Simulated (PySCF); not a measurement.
# Computed structure and properties of [RaF3]−

System: [RaF3]− (singlet); start: displaced along the imaginary mode (C3v). Method: PySCF 2.14.0, RKS TPSS, Ra CRENBL with ECP78, F def2-SVP; non-relativistic Hamiltonian with scalar-relativistic core potentials where named; density fitting; no spin-orbit coupling.

Input of the relaxation:

```python
mol = gto.M(atom='''
Ra     0.00000     0.00000    -0.06304
F      2.43166     0.00002     0.25000
F     -1.21585     2.10587     0.25000
F     -1.21581    -2.10589     0.25000''',
    basis={'Ra': 'CRENBL', 'F': 'def2-SVP'},
    ecp={'Ra': 'CRENBL'},
    charge=-1, spin=0)
mf = dft.RKS(mol, xc='TPSS')
mf.grids.atom_grid = (50, 194)
mf = mf.density_fit()  # fitting sets: Ra AutoAux, F def2-universal-JKFIT
mf.conv_tol = 1e-08; mf.max_cycle = 55
mf.kernel(dm0)  # dm0: converged density of the start geometry
# quasi-Newton relaxation in Cartesian coordinates to a largest gradient under 0.00045 Eh/bohr, steps kept in the point group
```

Run from Python with OMP_NUM_THREADS=2; the lines above give its settings. Where DIIS fails, smearing, a level shift and second-order steps follow.
It took 39 s on 2 threads of Intel(R) Xeon(R) Platinum 8375C CPU @ 2.90GHz (Ice Lake) (shared host), from the converged density of the start.

Course of the relaxation:

| step | energy above end (eV) | largest force component within the symmetry (eV/Å) |
| --- | --- | --- |
| 0 | 0.0229 | 0.258 |
| 1 | 0.0145 | 0.132 |
| 2 | 0.0112 | 0.030 |
| 3 | 0.0098 | 0.040 |
| 4 | 0.0070 | 0.036 |
| 5 | 0.0037 | 0.021 |
| 6 | -0.0008 | 0.080 |
| 7 | -0.0009 | 0.046 |
| 8 | -0.0008 | 0.035 |
| 9 | -0.0006 | 0.024 |
| 10 | -0.0005 | 0.019 |
| 11 | -0.0003 | 0.010 |
| 12 | -0.0002 | 0.007 |
| 13 | 0.0000 | 0.000 |

Relaxed geometry (C3v):

```xyz
4

Ra    0.0000    0.0000   -0.2509
F     2.3521    0.0000    0.3126
F    -1.1760    2.0369    0.3126
F    -1.1760   -2.0369    0.3126
```

| contact | Å |
| --- | --- |
| Ra1–F2 (F) | 2.419 |
| Ra1–F3 (F) | 2.419 |
| Ra1–F4 (F) | 2.419 |

On the finer grid (75, 302):

```json
{
  "HOMO": "-1.15 eV",
  "LUMO": "2.09 eV",
  "Dipole about the centre of mass": "4.62 D",
  "Set of Mulliken populations of Ra1 outside the core potential": "s 2.10, p 6.25, d 0.92",
  "D3(BJ) dispersion energy (not in the energies)": "-0.046 eV"
}
```

```
atom  Mulliken (e)  Löwdin (e)  spin (e)
 Ra1          0.73        0.53      0.00
  F2         -0.58       -0.51      0.00
  F3         -0.58       -0.51      0.00
  F4         -0.58       -0.51      0.00
```

No frequency check is given for this geometry.

Taking off one F (charge -1, singlet; the rest: singlet) in vacuum, both parts rigid, costs 4.79 eV; the small basis without counterpoise inflates it.

Rigid scan of F along the line from its metal:

| distance to F2 (Å) | energy (eV) |
| --- | --- |
| 2.12 | 0.596 |
| 2.22 | 0.233 |
| 2.32 | 0.052 |
| 2.42 | 0.000 |
| 2.52 | 0.038 |
| 2.62 | 0.132 |
| 2.82 | 0.407 |
| 3.12 | 0.880 |
| 3.52 | 1.463 |
| 4.02 | 2.036 |

One start shape was tried, so this needn't be the lowest isomer.
